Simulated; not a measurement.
Reactions of C₂H₆GeO₂Si, SMILES `O[SiH2]C#[C][GeH2][OH]`.

Gas-phase electronic energies from the program, PBE0-D4/def2-TZVP geometries. CCSD(T)/CBS adds triple-zeta CCSD(T) − MP2 to the extrapolated MP2 energy (def2 sets, frozen cores). This one scheme is used for every species, atoms too. Open shells (•) are unrestricted, without spin–orbit coupling. Spin–orbit coupling would lower the free atoms: a little for C, O, Si; clearly for Ge. For Ge, Se outer-core shells are correlated without core-valence functions, so the limit isn't a true one: a few kJ/mol of doubt a bond, and 10 to 20 or more in all where bonds break to atoms. Scalar relativity is left out up to krypton. One conformer a species, not always the lowest.

```json
{"reaction": "`O[SiH2]C#[C][GeH2][OH]` + `O[SiH](F)F` → `O[SiH2]O[SiH](F)F` + `C#[C][GeH2][OH]`", "MP2/CBS(def2) (kJ/mol)": "-80", "CCSD(T)/CBS(def2) (kJ/mol)": "-82"}
{"reaction": "`O[SiH2]C#[C][GeH2][OH]` → `C#[C][GeH2][OH]` + `O[SiH]`", "MP2/CBS(def2) (kJ/mol)": "250", "CCSD(T)/CBS(def2) (kJ/mol)": "231"}
{"reaction": "`O[SiH2]C#[C][GeH2][OH]` + `[SiH3][SeH]` → `O[SiH2][Se][SiH3]` + `C#[C][GeH2][OH]`", "MP2/CBS(def2) (kJ/mol)": "-35", "CCSD(T)/CBS(def2) (kJ/mol)": "-31"}
{"reaction": "`O[SiH2]C#[C][GeH2][OH]` → 2 C• + Ge• + 6 H• + 2 O• + Si•", "MP2/CBS(def2) (kJ/mol)": "4617", "CCSD(T)/CBS(def2) (kJ/mol)": "4508"}
{"reaction": "`O[SiH2]C#[C][GeH2][OH]` + SiH₄ → `O[SiH2]C#C[SiH3]` + `[OH][GeH3]`", "MP2/CBS(def2) (kJ/mol)": "-10", "CCSD(T)/CBS(def2) (kJ/mol)": "-10"}
{"reaction": "`O[SiH2]C#[C][GeH2][OH]` + H₂ → `C#C[SiH2]O` + `[OH][GeH3]`", "MP2/CBS(def2) (kJ/mol)": "14", "CCSD(T)/CBS(def2) (kJ/mol)": "6"}
{"reaction": "`O[SiH2]C#[C][GeH2][OH]` + `OC=S` → `O[SiH2]OC=S` + `C#[C][GeH2][OH]`", "MP2/CBS(def2) (kJ/mol)": "-57", "CCSD(T)/CBS(def2) (kJ/mol)": "-57"}
{"reaction": "`O[SiH2]C#[C][GeH2][OH]` + `N[SiH](O)O` → `[OH][GeH2][NH][SiH](O)O` + `C#C[SiH2]O`", "MP2/CBS(def2) (kJ/mol)": "-18", "CCSD(T)/CBS(def2) (kJ/mol)": "-19"}
{"reaction": "`O[SiH2]C#[C][GeH2][OH]` + `N[SiH2]N` → `N[SiH2]N[SiH2]O` + `C#[C][GeH2][OH]`", "MP2/CBS(def2) (kJ/mol)": "-30", "CCSD(T)/CBS(def2) (kJ/mol)": "-31"}
{"reaction": "`O[SiH2]C#[C][GeH2][OH]` + H₂ → `O[SiH2]C#[C][GeH3]` + H₂O", "MP2/CBS(def2) (kJ/mol)": "8", "CCSD(T)/CBS(def2) (kJ/mol)": "3"}
```

Largest T1 diagnostic: 0.018, for `OC=S`.

Wall-clock times of runs on species here (2 to 13 atoms): PBE0-D4/def2-TZVP relaxation (19 runs), 0.15 s to 1.7 min each on 2 to 4 threads, plus one NVIDIA H100 GPU for 2 of the runs; PBE0-D4/def2-TZVP vibrational analysis (15 runs), 0.15 s to 2.5 min each on 2 to 4 threads. They ran on various AMD EPYC, Arm Neoverse and Intel Xeon processors (where recorded). Some hosts and some GPUs were shared, so the times are rough. The program was a development build.
